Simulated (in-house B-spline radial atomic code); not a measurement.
**Binding energies in Cf49+**

NIST's tabulated ground configuration is [Kr] 4d10 4f3; each binding energy is the energy of the ion with one electron taken from that subshell, relaxed, less that of the parent. Computed with a radial B-spline atomic code at the basis-set limit: Dirac-Hartree-Fock, average of configuration, Fermi nucleus of rms radius 5.84348 fm. Energies include first-order Breit, QED and recoil terms.

| subshell | X-ray name | binding energy (eV) | -ε (eV) | relaxation (eV) |
| --- | --- | --- | --- | --- |
| 1s | K | 137273 | 138276.3 | 80.7 |
| 2s | L1 | 28349.4 | 28520.4 | 36.9 |
| 2p1/2 | L2 | 27438.8 | 27617.3 | 43.1 |
| 2p3/2 | L3 | 22235.5 | 22345.2 | 35.8 |
| 3s | M1 | 9054.5 | 9097.3 | 12.6 |
| 3p1/2 | M2 | 8645.5 | 8689.1 | 14.0 |
| 3p3/2 | M3 | 7398 | 7425.2 | 11.2 |
| 3d3/2 | M4 | 6774.1 | 6799.6 | 14.1 |
| 3d5/2 | M5 | 6533.2 | 6554.5 | 13.1 |
| 4s | N1 | 3891 | 3902.5 | 2.4 |
| 4p1/2 | N2 | 3702.4 | 3713.7 | 2.6 |
| 4p3/2 | N3 | 3317.6 | 3324.2 | 1.9 |
| 4d3/2 | N4 | 3023.8 | 3029.2 | 2.2 |
| 4d5/2 | N5 | 2950.7 | 2954.8 | 2.0 |
| 4f | N6,7 | 2603.5 | 2606.5 | 2.5 |

Relaxation = -ε minus the binding energy without Breit, QED and recoil terms.

Emission lines follow as differences of binding energies, with λ = 12398.42 eV·Å / E:

```
 line          holes  energy (eV)  wavelength (Å)
 K-L3     1s → 2p3/2     115037.5         0.10778
 K-L2     1s → 2p1/2     109834.2         0.11288
 K-M3     1s → 3p3/2     129875.0        0.095464
L3-M5  2p3/2 → 3d5/2      15702.3         0.78959
L2-M4  2p1/2 → 3d3/2      20664.7         0.59998
L1-M3     2s → 3p3/2      20951.4         0.59177
L3-M1     2p3/2 → 3s      13181.0         0.94063
L2-N4  2p1/2 → 4d3/2      24415.0         0.50782
```

(1) What screening constant σ does Moseley's law, E = (3/4)·13.6057 eV·(Z - σ)², need for K-L3?

Moseley's non-relativistic formula needs a falling, then negative, screening constant for heavy elements, because relativity binds the 1s electron more strongly than the formula allows.

(2) What does it cost to remove both a 2p3/2 and a 3d3/2 electron?

(3) What does it cost to remove both a 1s and a 3p1/2 electron?

(4) What does it cost to remove both a 2s and a 3d3/2 electron?

Results:

(1) σ = -8.18.

(2) 29220 eV, which is 210 eV more than the two single binding energies together.

(3) 146190 eV, which is 275.6 eV more than the two single binding energies together.

(4) 35332 eV, which is 208.8 eV more than the two single binding energies together.

Cost: 21 timed runs behind this took 0.54 to 0.92 s of wall time each (median 0.56 s), on one thread (processor not recorded).
